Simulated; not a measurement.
A set of 12 reactions (ligand exchange), with CCSD(T)/CBS values in kJ/mol:

| reaction | ΔE |
| --- | --- |
| `BB(C)C` + `N=CO` → `BN=CO` + `CBC` | -117.5 |
| `B[SiH2]N[SiH3]` + `OBF` → `B[SiH2]OBF` + `N[SiH3]` | -29.7 |
| `OB(O)O` + `CSS` → `CSSB(O)O` + H₂O | 52.9 |
| `CO[SiH2]S[SiH2]F` + H₂Te → `F[SiH2][TeH]` + `CO[SiH2]S` | 11.5 |
| `[CH3][AlH][O][SiH2][GaH2]` + `[OH][SbH2]` → `[GaH2][O][SbH2]` + `[CH3][AlH][O][SiH3]` | -77.1 |
| `C[SiH2][SiH](Cl)Cl` + `OC(F)(F)F` → `FC(F)(F)O[SiH](Cl)Cl` + `C[SiH3]` | -89.7 |
| `B[SiH2]CS[SiH3]` + `N[SiH2]F` → `B[SiH2]N[SiH2]F` + `CS[SiH3]` | -53.4 |
| `OBC(F)S` + `OBF` → `OBOBF` + `FCS` | -99.8 |
| `C[SiH2][SiH](Cl)Cl` + `O[SiH3]` → `[SiH3]O[SiH](Cl)Cl` + `C[SiH3]` | -128.4 |
| `[SiH3][Si]1(Cl)C=C1` + `[NH2][Al]([OH])[SH]` → `[NH2][Al]([SH])[O][SiH3]` + `Cl[SiH]1C=C1` | -103.7 |
| `C=C1[Se][SiH]1[SiH3]` + `NC=O` → `O=CN[SiH3]` + `C=C1[SiH2][Se]1` | -40.8 |
| `F[Si](F)(F)[SiH2]Cl` + `F[Si](F)(F)S` → `F[Si](F)(F)S[Si](F)(F)F` + `[SiH3]Cl` | -67.8 |

Computed with an electronic-structure code on PBE0-D4/def2-TZVP structures; ΔE is electronic, products minus reactants. CBS: MP2 limit from def2 TZ/QZ plus the TZ coupled-cluster correction, frozen cores. This one scheme is used for every species. DFT in def2-TZVPP. B3LYP here is the variant with VWN-RPA as its local correlation; programs differ in this. def2 core potentials past Kr. For Ga, Sb, Se, Te outer-core shells are correlated without core-valence functions, which leaves a few kJ/mol of doubt a bond. Scalar relativity is left out up to krypton. Each species was taken in one conformer, which may not be the lowest.

(1) Give the mean, mean absolute and largest difference (level minus CCSD(T)/CBS, kJ/mol) for: r2SCAN-D4, PBE0-D4, B3LYP-D4, ωB97X-V, B2PLYP, PBE, r2SCAN, PBE0, B3LYP, HF/def2-TZVPP, MP2/def2-TZVPP, HF/def2-QZVPP, SCS-MP2/def2-QZVPP, CCSD/CBS(def2). (Estimate.)

The largest T1 diagnostic in the set is 0.016, for `[GaH2][O][SbH2]` (customary mark 0.02).

CCSD(T)/CBS is a level of theory with its own doubt, and the functionals carry their triple-zeta basis error, so these figures describe this set and don't rank the functionals.

## Answers

(1) The program gave:
```csv
level,mean,mean absolute,largest
r2SCAN-D4,1.3,3.9,8.6
PBE0-D4,7.7,8.8,17.7
B3LYP-D4,0.7,3.3,-10.7
ωB97X-V,1.3,2.0,5.5
B2PLYP,-2.5,4.5,-10.3
PBE,10.4,13.5,25.3
r2SCAN,1.1,3.8,7.9
PBE0,7.2,9.1,16.9
B3LYP,0.1,5.8,15.5
HF/def2-TZVPP,-9.0,16.0,36.8
MP2/def2-TZVPP,-4.5,5.1,-13.2
HF/def2-QZVPP,-10.2,17.2,37.5
SCS-MP2/def2-QZVPP,-5.6,6.2,-13.3
CCSD/CBS(def2),-0.7,2.6,7.0
```

Wall times of runs on species here (3 to 14 atoms): PBE0-D4/def2-TZVPP single point (45 runs), 0.2 to 7.5 s each on 2 to 4 threads, plus one NVIDIA H100 GPU for 4 of the runs; wB97X-V/def2-TZVPP single point (45 runs), 0.5 to 14 s each on 2 to 4 threads, plus one NVIDIA H100 GPU for 4 of the runs; CCSD(T)/def2-QZVPP single point (8 runs), 1.4 s to 9.2 min each on 2 to 4 threads, plus one NVIDIA H100 GPU for 2 of the runs; PBE0-D4/def2-TZVP vibrational analysis (41 runs), 0.8 s to 4 min each on 2 to 4 threads, plus one NVIDIA H100 GPU for 3 of the runs. They ran on various AMD EPYC, Arm Neoverse and Intel Xeon processors (where recorded). Some hosts and some GPUs were shared with other jobs. The program was a development build.
